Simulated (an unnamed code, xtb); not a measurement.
**Isomers of C4H4BrNO in order of energy**

7 gas-phase structures of C4H4BrNO, from a drawn sample of its isomers (lower ones may exist). Each was relaxed with GFN2-xTB:

A. `Cc1coc(Br)n1`, a singlet
B. `N#CCCC(=O)Br`, a singlet
C. `Nc1cocc1Br`, a singlet
D. `Cc1nocc1Br`, a singlet
E. `Cc1oncc1Br`, a singlet
F. `Cc1conc1Br`, a singlet
G. `Cc1ncc(Br)o1`, a singlet

**Question.** Make a reasoned guess at their ranking by r2SCAN-D4/def2-SVP single-point energy.

**Answer.** Calculated order at r2SCAN-D4/def2-SVP: B (0.0), G (3.6), A (11.8), C (42.5), E (106.0), D (108.6), F (113.5) kJ/mol. Less than 1 kcal/mol parts B and G; E and D, so the order within those pairs means little.

Energies above the lowest of each column, in kJ/mol; the last columns are at B3LYP-D3(BJ)/def2-SVP geometries and were run for some of them only (a dash: not run or not comparable):

| structure | GFN2-xTB | HF/STO-3G | r2SCAN-D4/def2-SVP | B3LYP-D3(BJ)/def2-SVP | CCSD(T)/def2-SVP + ΔMP2/def2-TZVPP |
| --- | --- | --- | --- | --- | --- |
| B | 124.1 | 61.6 | 0.0 | 0.0 | 0.0 |
| G | 0.0 | 0.0 | 3.6 | 19.4 | 31.6 |
| A | 2.3 | 7.5 | 11.8 | 27.4 | 40.6 |
| C | 53.8 | 97.6 | 42.5 | 56.9 | – |
| E | 113.0 | 61.1 | 106.0 | – | – |
| D | 114.6 | 64.6 | 108.6 | – | – |
| F | 116.8 | 64.5 | 113.5 | – | – |

CCSD(T)/def2-SVP + ΔMP2/def2-TZVPP puts B lowest of those it was run on; GFN2-xTB picks G, HF/STO-3G picks G. Flexible structures stand in one conformer each, not always the lowest. Frequencies (GFN2-xTB) were run for A, B, G alone. ΔMP2 is the change of the MP2 energy from the smaller to the larger basis.

Over these structures GFN2-xTB departs from r2SCAN-D4/def2-SVP by 29.8 kJ/mol on average once a common shift is removed. The r2SCAN-D4/def2-SVP energy: about 1.6 s on a shared host (unnamed code).

Hardware for the timed runs behind this: 4 threads of Arm Neoverse V2. The machines were shared, and the unnamed code was a development build.
